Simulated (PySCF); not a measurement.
**From computed data to an observable: dipole moment from atomic charges**

C₂H₂N₃, SMILES C1=NC=N[N]1, multiplicity 2. Atoms are numbered in the order given.

```xyz
7

C      0.0000     1.0566     0.3313
N      0.0000     0.0000     1.1622
C      0.0000    -1.0566     0.3313
N      0.0000    -0.6219    -0.9521
N      0.0000     0.6219    -0.9521
H      0.0000     2.1073     0.6094
H      0.0000    -2.1073     0.6094
```
Charge 0, spin multiplicity 2.

Geometry: B3LYP-D3(BJ)/def2-SVP. The geometry has at least one imaginary mode, so it is a saddle point at that level. The isomer is the one that the SMILES or the coordinates give; other isomers of the formula were not compared.

Charges (e) from CAM-B3LYP/def2-TZVP run with PySCF:

```
atom  ESP fit  Mulliken
----  -------  --------
C1      0.906     0.078
N2     -0.923    -0.279
C3      0.906     0.078
N4     -0.414    -0.114
N5     -0.414    -0.114
H6     -0.031     0.176
H7     -0.031     0.176
```

The dipole moment of the full density is 1.37 D.

Problem. What dipole moment does each set of point charges give, and which comes closer to that of the density?

Solution. 
μ = Σ q r, and 1 e Å = 4.8032 D.
ESP fit: Σ q r = (0.000, 0.000, 0.278) e Å, |μ| = 1.34 D.
Mulliken: Σ q r = (0.000, 0.000, 0.159) e Å, |μ| = 0.76 D.
ESP fit comes closer in size. Point charges leave out the atoms' own dipoles (lone pairs, polarised bonds); fits to the potential absorb them, partitions of the density don't.
